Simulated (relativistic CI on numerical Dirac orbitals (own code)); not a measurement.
# Db⁴⁺ (6d) in a crystal field

Calculated by Dirac-Coulomb-Breit CI, KLI orbitals optimised for each configuration, model QED, valence Slater integrals scaled by 0.9, one configuration in a parametric crystal field (own radial code).

Field parameters in Wybourne normalisation: D3d B²₀ = −7Dσ, B⁴₀ = −14Dq − 21Dτ, B⁴₃ = −14√(10/7) Dq. The field is a parameter set, without covalency.

S is read from ⟨S²⟩ = S(S + 1).

Levels (cm⁻¹, degeneracy): 0 (2), 786 (2), 8083 (2), 27766 (2), 27981 (2).

(1) Which field gives this pattern?
A. D3d, 10Dq = 23150, Dσ = -110, Dτ = -20 cm⁻¹
B. D3d, 10Dq = 23150, Dσ = 1200, Dτ = -20 cm⁻¹
C. D3d, 10Dq = 23150, Dσ = 550, Dτ = -20 cm⁻¹
D. D3d, 10Dq = 23150, Dσ = 330, Dτ = -20 cm⁻¹

## Answers

(1) D. D3d, 10Dq = 23150, Dσ = 330, Dτ = -20 cm⁻¹, ground level with S = 0.50.
